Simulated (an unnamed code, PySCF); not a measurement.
CH10N2Si3, SMILES N1[Si@H]([SiH2][Si@H]1C)N.

Coordinates come from a PBE0-D3(BJ)/def2-SVP optimisation. The structure was generated by enumeration; whether it is a known compound was not checked. Other conformers were not sampled.

Vertical ionisation energy (IE) and electron affinity (EA) in eV. Rows of orbital energies are one-electron estimates. Where ΔSCF, EOM or ADC give a negative EA the extra electron is unbound and the value depends on the basis.

```csv
level,IE,EA
"−ε(HOMO), −ε(LUMO), r2SCAN/def2-TZVP (PySCF)",5.65,0.72
"−ε(HOMO), −ε(LUMO), PBE/def2-TZVP (PySCF)",5.42,0.95
"ΔSCF, PBE0/def2-SVPD (unnamed code), final states of multiplicity 2 and 2",(withheld),(withheld)
"ΔSCF, PBE/def2-SVPD (unnamed code), final states of multiplicity 2 and 2",7.95,-0.95
```

Task: Some entries are withheld; supply them. (An estimate is asked for; the answer gives what the named calculation found.)

Result: 
- ΔSCF, PBE0/def2-SVPD (unnamed code), final states of multiplicity 2 and 2, IE: 8.25
- ΔSCF, PBE0/def2-SVPD (unnamed code), final states of multiplicity 2 and 2, EA: -1.16

Task: What vertical singlet–triplet gap does ΔSCF give with PBE0/def2-SVPD (unnamed code) and with PBE/def2-SVPD (unnamed code)? (An estimate is asked for; the answer gives what the named calculation found.)

Result: 4.68 and 4.36 eV (triplet above singlet where positive).
